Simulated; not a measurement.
Reaction (cleavage of the B–Ge bond): `C[BH][GeH2][CH3]` + `OC=[Se]` → `CBOC=[Se]` + `[CH3][GeH3]`

Calculated with an electronic-structure code (gas phase, PBE0-D4/def2-TZVP geometries, no zero-point term in ΔE). CBS: MP2 limit from def2 TZ/QZ plus the TZ coupled-cluster correction, frozen cores. Functionals use def2-TZVPP. B3LYP here is the variant with VWN-RPA as its local correlation; programs differ in this. For Ge, Se outer-core shells are correlated without core-valence functions, which leaves a few kJ/mol of doubt a bond. Scalar relativity is left out up to krypton. Each species was taken in one conformer, which may not be the lowest.

(1) Is it downhill or uphill in electronic energy at CCSD(T)/CBS, and by how much? (An estimate is asked.)

(2) What do these levels give: PBE-D4, PBE0-D4, B3LYP-D4, ωB97M-V, B2PLYP, PBE, r2SCAN, PBE0, HF/def2-QZVPP, SCS-MP2/def2-QZVPP, MP2/CBS(def2), CCSD/CBS(def2)? (Estimate.)

Largest T1 diagnostic among the species: 0.017.

## Answers

(1) Computed: Downhill: ΔE = -138.6 kJ/mol.

(2) The calculation gave: PBE-D4 -128.6, PBE0-D4 -132.2, B3LYP-D4 -142.4, ωB97M-V -141.1, B2PLYP -142.5, PBE -126.6, r2SCAN -136.9, PBE0 -130.5, HF/def2-QZVPP -151.9, SCS-MP2/def2-QZVPP -143.0, MP2/CBS(def2) -141.2, CCSD/CBS(def2) -138.1 kJ/mol.

In def2-TZVPP, CCSD(T) changes the Hartree–Fock value by +10.4 kJ/mol (the triples alone add −0.5 kJ/mol) and MP2 changes it by +7.7 kJ/mol. From PBE to PBE0 (25 % exact exchange), in def2-TZVPP and without D4, ΔE moves by −3.9 kJ/mol. The D4 term adds −3.3 kJ/mol with B3LYP and −1.7 kJ/mol with PBE0; it sums over pairs of atoms, weighted by their polarisabilities, and B3LYP, whose exchange is more repulsive, gets the larger term.

Wall times of runs on species here (5 to 13 atoms): PBE-D4/def2-TZVPP single point (4 runs), 1.4 to 2.9 s each on 2 to 4 threads; B97M-V/def2-TZVPP single point (2 runs), 6 to 8 s each on 2 threads; MP2/def2-QZVPP single point (4 runs), 9 to 35 s each on 2 to 4 threads; CCSD(T)/def2-TZVPP single point (4 runs), 21 s to 4.6 min each on 2 to 4 threads. They ran on various Arm Neoverse and Intel Xeon processors (where recorded). Some hosts were shared, and the program was a development build.
